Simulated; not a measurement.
The polonium ion Po+, 83 electrons, occupied as [Xe] 4f14 5d9 6s2 6p3 7s1 (not the ground configuration). Method: Dirac Kohn-Sham, LDA (Slater exchange, Perdew-Wang correlation), spin-unpolarised, spherical densities, finite nucleus; open shells are shared between the two j in proportion to 2j + 1; Fermi nuclear charge, rms radius 5.5628 fm; computed with a radial shooting solver on a logarithmic mesh with Libxc functionals.

X-ray form factor f0, the Fourier transform of the density (f0(0) = 83):

sin(theta)/lambda (1/angstrom),f0 (electrons)
0.05,81.610
0.1,78.384
0.15,74.569
0.2,70.615
0.25,66.705
0.3,62.973
0.4,56.227
0.5,50.403
0.6,45.402
0.8,37.426
1,31.301
1.25,25.304
1.5,20.862
2,15.732

Run time: the calculation behind this took 0.15 s (wall time) on one thread (processor not recorded).
